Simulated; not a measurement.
Results of a calculation; reference values are marked as such.
Numerical settings for the dubnium ion Db3+, [Rn] 5f14 6d2. Level of theory: Dirac Kohn-Sham, PBE, spin-unpolarised, spherical densities, finite nucleus; open shells fill j = l - 1/2 first; Fermi nuclear charge, rms radius 5.96 fm (estimated from 0.836 A^(1/3) + 0.57 fm) (a radial shooting solver on a logarithmic mesh with Libxc functionals). The defaults (mesh step 0.008 in ln r, mesh end at 40 bohr or more with all orbitals vanishing there, Anderson mixing 0.5 over 9 steps, residual threshold near 1e-9 with the energy settled to 1e-9 hartree or 1e-11 of itself, here a cap of 69 iterations) give E = -39717.492 hartree and 6d3/2 at -27.994 eV in 15 iterations. Run on one thread of a shared host, so times are rough (Intel(R) Xeon(R) 6975P-C): 0.17 s of CPU time, 0.17 s wall, 15 iterations on 2259 mesh points. Changes against that run (0 stands for a change within the tolerance of the run):

setting	iterations	converged	E (mhartree)	e(6d3/2) (meV)	CPU (s)
mesh step in ln r 0.012	15	yes	0	0	0.12
mesh step in ln r 0.02	15	yes	+0.00355	0	0.07
mesh step in ln r 0.12	4	no	diverged	-	0.01
mesh end (bohr) 1	14	level above zero	+3.37e+05	+9.07e+05	0.11
mesh end (bohr) 400	15	yes	0	0	0.17
residual threshold 1e-13	25	yes	0	0	0.22
residual threshold 0.1	10	yes	0	+1.16	0.13
mixing 1	13	yes	0	0	0.15
linear mixing, mixing 1	69	no	+2.46e+05	-4.74e+05	2.1
linear mixing, mixing 0.5	31	yes	0	0	0.26
mixing history 3	19	yes	0	0	0.19
iteration cap 8	8	no	+0.00205	-6.56	0.1

Settled on a wrong energy, with an occupied level pushed above zero by the early mesh end: mesh end (bohr) 1 (+337 hartree). Apart from these: no run marked as converged misses the energy by more than 1 mhartree. A mesh that ends early acts as a hard wall.
